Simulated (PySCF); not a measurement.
C₂H₅BBrCl.
SMILES with atom numbers: `[CH3:1][CH2:2][B:3]([Cl:4])[Br:5]` (hydrogens: H6, H7, H8 on C1; H9, H10 on C2)

Torsions of this conformer, `[CH3:1][CH2:2][B:3]([Cl:4])[Br:5]`: C1–C2–B3–Cl4 1°.

The closed-shell ground state was solved at several levels (PySCF, density fitting, gas phase). Isolated species at its PBE0-D3(BJ)/def2-SVP geometry (one conformer only). The calculation is non-relativistic and has no spin–orbit coupling, an omission that weighs most on bromine.

```csv
level,basis functions,HOMO (eV),LUMO (eV),gap (eV),dipole (D)
LDA/pcSseg-2,284,-7.23,-2.56,4.67,1.53
PBE0/pcSseg-0,75,-8.53,-1.48,7.05,1.87
HF/pcSseg-2,284,-11.36,2.35,13.71,1.77
PBE0/6-31G,77,-8.39,-1.35,7.04,1.93
BP86/pcSseg-2,284,-7.18,-2.39,4.79,1.50
LC-wPBE/pcSseg-2,284,-11.12,0.87,11.99,1.64
```

Question: Estimate the row for CAM-B3LYP/pcSseg-2, a basis of 284 functions; the other rows only guide the guess.

Answer: HOMO -9.72 eV, LUMO -0.23 eV, gap 9.49 eV, dipole 1.59 D.

Question: Over all these levels, which gives the widest orbital gap and which the narrowest?

Answer: HF/pcSseg-2 (Hartree–Fock, all exact exchange) has the widest, 13.71 eV, and LDA/pcSseg-2 (LDA) the narrowest, 4.67 eV. The two share the basis. From the narrowest to the widest the HOMO moves by -4.13 eV and the LUMO by +4.91 eV.

Question: How far do the dipole and the HOMO energy spread over the levels?

Answer: The dipole runs from 1.50 to 1.93 D (mean 1.69 D) and the HOMO from -11.36 to -7.18 eV.

Wall times with 10 atoms in the input: PBE0/pcSseg-0 NMR shielding, 4.8 s; PBE0/6-31G NMR shielding, 6 s; CAM-B3LYP/pcSseg-2 NMR shielding, 42 s; HF/pcSseg-2 NMR shielding, 45 s; LC-wPBE/pcSseg-2 NMR shielding, 49 s; LDA/pcSseg-2 NMR shielding, 52 s; BP86/pcSseg-2 NMR shielding, 60 s. They ran on one thread of Arm Neoverse V1 or Arm Neoverse V2. Each time covers all that its run computed. The hosts were shared with other jobs, which can slow a run.
